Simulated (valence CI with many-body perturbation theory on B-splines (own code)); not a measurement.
## Th82+: electric-dipole lines

Computed by relativistic CI+MBPT: six valence electrons over a frozen Dirac-Fock core [He], radial functions for each j: 9 s, 9 p, 8 d, 6 f, 3 g, 1 h, with the one-electron correlation potential Σ1, the two-electron term Σ2, the three-electron term Σ3, Breit, model QED; selected CI, second order for the rest, scaled by the run's own slope (own B-spline code, finite nucleus).

The last digits are not significant, and no measured levels were compared; by estimate large intervals hold to a few tenths of a per cent, small ones and those within an open d or f shell to about a per cent. Among the levels kept, up to 1900 cm⁻¹ of a level comes from second order outside the variational space, and about a tenth of that is noise between levels of different J, which matters for small intervals.

Lines 101 to 150 of 229 in falling wavelength, among levels below 1262.9 Ry, chosen from the strongest by gf and those to the six lowest levels. Wavelengths and rates use the calculated energies. Electric multipoles are in the length gauge with retardation, E1 and E2 with the static RPA response of the core. Weak lines are less certain than strong ones. Lines between different terms over intervals too small for the method are left out, as are lines whose strength nearly cancels. The highest levels of a list are the least certain.

Levels are named by their leading jj configuration (3d3/2^4 stands for four electrons in 3d with j = 3/2), which in mixed levels can hold well under half, so a name can repeat and another be missing. Letters in brackets count levels of one name in rising energy.

| λ vac (nm) | Upper | Lower | A (s⁻¹) | S (a.u.) |
| --- | --- | --- | --- | --- |
| 0.8696 | (2s^2 2p1/2^2 2p3/2 3d5/2) J=2 | (2s^2 2p1/2^2 2p3/2 3p1/2) J=1 | 7.27e+09 | 1.18e-05 |
| 0.8587 | (2s^2 2p1/2^2 2p3/2 3d5/2) J=3 | (2s^2 2p1/2^2 2p3/2 3p1/2) J=2 | 3.67e+10 | 8.03e-05 |
| 0.5739 | (2s^2 2p1/2 2p3/2^2 3p1/2) J=2 [b] | (2s^2 2p1/2^2 2p3/2 3d5/2) J=3 | 1.47e+10 | 6.84e-06 |
| 0.5339 | (2s^2 2p1/2 2p3/2^2 3s) J=3 | (2s^2 2p1/2^2 2p3/2 3p3/2) J=2 | 2.34e+10 | 1.23e-05 |
| 0.4229 | (2s^2 2p3/2^4) J=0 | (2s 2p1/2^2 2p3/2^3) J=1 | 5.58e+11 | 2.08e-05 |
| 0.3655 | (2s^2 2p1/2 2p3/2^2 3s) J=2 [b] | (2s^2 2p1/2^2 2p3/2 3p1/2) J=2 | 3.76e+10 | 4.53e-06 |
| 0.3353 | (2s^2 2p1/2 2p3/2^2 3p1/2) J=2 [a] | (2s^2 2p1/2^2 2p3/2 3s) J=2 | 5.90e+10 | 5.49e-06 |
| 0.3295 | (2s^2 2p1/2 2p3/2^2 3p1/2) J=2 [b] | (2s^2 2p1/2^2 2p3/2 3s) J=1 | 3.39e+11 | 2.99e-05 |
| 0.3285 | (2s^2 2p1/2 2p3/2^2 3p1/2) J=2 [b] | (2s^2 2p1/2^2 2p3/2 3s) J=2 | 1.85e+11 | 1.62e-05 |
| 0.3225 | (2s^2 2p1/2 2p3/2^2 3p1/2) J=0 | (2s^2 2p1/2^2 2p3/2 3s) J=1 | 6.93e+11 | 1.15e-05 |
| 0.3091 | (2s 2p1/2^2 2p3/2^2 3s) J=3 | (2s^2 2p1/2^2 2p3/2 3s) J=2 | 2.29e+13 | 2.34e-03 |
| 0.3085 | (2s 2p1/2^2 2p3/2^2 3p1/2) J=3 | (2s^2 2p1/2^2 2p3/2 3p1/2) J=2 | 2.24e+13 | 2.28e-03 |
| 0.3084 | (2s 2p1/2^2 2p3/2^2 3p1/2) J=2 [a] | (2s^2 2p1/2^2 2p3/2 3p1/2) J=2 | 2.58e+12 | 1.87e-04 |
| 0.3084 | (2s 2p1/2^2 2p3/2^2 3p1/2) J=2 [a] | (2s^2 2p1/2^2 2p3/2 3p1/2) J=1 | 2.02e+13 | 1.46e-03 |
| 0.3069 | (2s 2p1/2^2 2p3/2^2 3s) J=2 [a] | (2s^2 2p1/2^2 2p3/2 3s) J=1 | 1.32e+13 | 9.41e-04 |
| 0.3060 | (2s 2p1/2^2 2p3/2^2 3s) J=2 [a] | (2s^2 2p1/2^2 2p3/2 3s) J=2 | 1.35e+13 | 9.55e-04 |
| 0.3024 | (2s 2p1/2^2 2p3/2^3) J=2 | (2s^2 2p1/2^2 2p3/2^2) J=2 | 7.21e+13 | 4.92e-03 |
| 0.3009 | (2s 2p1/2 2p3/2^4) J=0 | (2s^2 2p1/2 2p3/2^3) J=1 | 1.45e+14 | 1.94e-03 |
| 0.3001 | (2s 2p1/2^2 2p3/2^3) J=1 | (2s^2 2p1/2^2 2p3/2^2) J=0 | 4.70e+13 | 1.88e-03 |
| 0.2991 | (2s 2p1/2 2p3/2^4) J=1 | (2s^2 2p1/2 2p3/2^3) J=2 | 1.27e+14 | 5.01e-03 |
| 0.2990 | (2s 2p1/2^2 2p3/2^2 3s) J=1 [a] | (2s^2 2p1/2^2 2p3/2 3s) J=1 | 1.11e+13 | 4.41e-04 |
| 0.2989 | (2p1/2^2 2p3/2^4) J=0 | (2s 2p1/2^2 2p3/2^3) J=1 | 2.91e+14 | 3.83e-03 |
| 0.2983 | (2s 2p1/2^2 2p3/2^2 3s) J=1 [b] | (2s^2 2p1/2^2 2p3/2 3s) J=1 | 1.27e+14 | 4.99e-03 |
| 0.2982 | (2s 2p1/2^2 2p3/2^2 3s) J=1 [a] | (2s^2 2p1/2^2 2p3/2 3s) J=2 | 6.70e+13 | 2.63e-03 |
| 0.2980 | (2s 2p1/2^2 2p3/2^2 3p1/2) J=1 [a] | (2s^2 2p1/2^2 2p3/2 3p1/2) J=2 | 6.76e+13 | 2.65e-03 |
| 0.2980 | (2s 2p1/2^2 2p3/2^2 3p1/2) J=1 [a] | (2s^2 2p1/2^2 2p3/2 3p1/2) J=1 | 9.96e+12 | 3.90e-04 |
| 0.2979 | (2s 2p1/2^2 2p3/2^2 3p1/2) J=1 [b] | (2s^2 2p1/2^2 2p3/2 3p1/2) J=2 | 2.25e+13 | 8.82e-04 |
| 0.2979 | (2s 2p1/2^2 2p3/2^2 3p1/2) J=1 [b] | (2s^2 2p1/2^2 2p3/2 3p1/2) J=1 | 1.26e+14 | 4.94e-03 |
| 0.2979 | (2s 2p1/2^2 2p3/2^2 3p1/2) J=0 | (2s^2 2p1/2^2 2p3/2 3p1/2) J=1 | 7.67e+13 | 1.00e-03 |
| 0.2979 | (2s 2p1/2^2 2p3/2^2 3p1/2) J=2 [b] | (2s^2 2p1/2^2 2p3/2 3p1/2) J=2 | 1.33e+14 | 8.68e-03 |
| 0.2978 | (2s 2p1/2^2 2p3/2^2 3p1/2) J=2 [b] | (2s^2 2p1/2^2 2p3/2 3p1/2) J=1 | 1.47e+13 | 9.55e-04 |
| 0.2978 | (2s 2p1/2 2p3/2^4) J=1 | (2s^2 2p1/2 2p3/2^3) J=1 | 2.41e+13 | 9.43e-04 |
| 0.2976 | (2s 2p1/2^2 2p3/2^2 3s) J=2 [b] | (2s^2 2p1/2^2 2p3/2 3s) J=1 | 2.01e+13 | 1.31e-03 |
| 0.2974 | (2s 2p1/2^2 2p3/2^2 3s) J=1 [b] | (2s^2 2p1/2^2 2p3/2 3s) J=2 | 2.28e+13 | 8.88e-04 |
| 0.2967 | (2s 2p1/2^2 2p3/2^2 3s) J=2 [b] | (2s^2 2p1/2^2 2p3/2 3s) J=2 | 1.21e+14 | 7.83e-03 |
| 0.2954 | (2s 2p1/2^2 2p3/2^2 3s) J=0 | (2s^2 2p1/2^2 2p3/2 3s) J=1 | 7.34e+13 | 9.34e-04 |
| 0.2943 | (2s 2p1/2^2 2p3/2^3) J=1 | (2s^2 2p1/2^2 2p3/2^2) J=2 | 1.29e+14 | 4.86e-03 |
| 0.1627 | (2s 2p1/2 2p3/2^4) J=1 | (2s^2 2p1/2^2 2p3/2^2) J=0 | 1.28e+09 | 8.18e-09 |
| 0.1609 | (2s 2p1/2 2p3/2^4) J=1 | (2s^2 2p1/2^2 2p3/2^2) J=2 | 2.06e+11 | 1.27e-06 |
| 0.1424 | (2s^2 2p1/2^2 2p3/2 3p1/2) J=1 | (2s 2p1/2^2 2p3/2^3) J=1 | 1.10e+10 | 4.71e-08 |
| 0.1424 | (2s^2 2p1/2^2 2p3/2 3p1/2) J=2 | (2s 2p1/2^2 2p3/2^3) J=1 | 3.08e+10 | 2.20e-07 |
| 0.1406 | (2s^2 2p1/2^2 2p3/2 3p1/2) J=1 | (2s 2p1/2^2 2p3/2^3) J=2 | 5.00e+10 | 2.06e-07 |
| 0.1406 | (2s^2 2p1/2^2 2p3/2 3p1/2) J=2 | (2s 2p1/2^2 2p3/2^3) J=2 | 2.74e+09 | 1.88e-08 |
| 0.1349 | (2s^2 2p1/2^2 2p3/2 3s) J=2 | (2s^2 2p1/2 2p3/2^3) J=2 | 5.72e+09 | 3.47e-08 |
| 0.1347 | (2s^2 2p1/2^2 2p3/2 3s) J=1 | (2s^2 2p1/2 2p3/2^3) J=2 | 2.35e+09 | 8.50e-09 |
| 0.1347 | (2s^2 2p1/2^2 2p3/2 3s) J=2 | (2s^2 2p1/2 2p3/2^3) J=1 | 1.05e+09 | 6.31e-09 |
| 0.1345 | (2s^2 2p1/2^2 2p3/2 3s) J=1 | (2s^2 2p1/2 2p3/2^3) J=1 | 9.28e+09 | 3.34e-08 |
| 0.1275 | (2s^2 2p1/2^2 2p3/2 3p3/2) J=1 | (2s 2p1/2^2 2p3/2^3) J=1 | 6.41e+09 | 1.97e-08 |
| 0.1270 | (2s^2 2p1/2^2 2p3/2 3p3/2) J=2 | (2s 2p1/2^2 2p3/2^3) J=1 | 2.68e+09 | 1.36e-08 |
| 0.1266 | (2s^2 2p1/2^2 2p3/2 3p3/2) J=0 | (2s 2p1/2^2 2p3/2^3) J=1 | 3.85e+11 | 3.85e-07 |

The calculation behind this needed 4.5 min on one thread of Intel Xeon at 2.3 GHz. The host was shared with other jobs.
